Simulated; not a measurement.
Polarisabilities and homonuclear dispersion coefficients (atomic units). Calculated with a radial shooting solver on a logarithmic mesh with Libxc functionals: scalar-relativistic Kohn-Sham, LDA (Slater exchange, VWN5 correlation), spin-unpolarised, spherical densities, finite nucleus; Fermi nuclear charge, rms radius of each element as measured or else 0.836 A^(1/3) + 0.57 fm. Response by self-consistent Sternheimer equations with the Hartree and adiabatic LDA kernel, the relativistic mass of each level held fixed and spin-orbit coupling left out. For heavy and open-shell atoms this level of theory can miss by tens of per cent. "Uncoupled" leaves out the induced potential. Quadrupole and octupole values are given only where no p, d or f shell is open.

species  configuration  alpha1 (bohr^3)  alpha1, uncoupled     C6  recommended alpha1
Es       [Rn] 5f11 7s2            113.3              204.9   1591          118 +/- 20
Es+      [Rn] 5f11 7s1            47.12              81.17  412.3                   -
Es2+         [Rn] 5f11            10.55              26.37  75.51                   -
Es3+         [Rn] 5f10            7.279              16.05  51.53                   -
Es4+          [Rn] 5f9            5.642              11.51  37.92                   -
Es5+          [Rn] 5f8            4.613              8.925  29.07                   -
Es6+          [Rn] 5f7            3.893              7.244  22.93                   -

Recommended values: Schwerdtfeger and Nagle, table of static dipole polarisabilities (2023 update), measured or computed.

Beside tabulated values, note that spin-unpolarised runs miss the spin-polarisation part of the exchange energy of open shells.

Run times: 7 timed runs behind this took 0.89 to 1.1 s of wall time each (median 0.92 s), on one thread (processor not recorded).
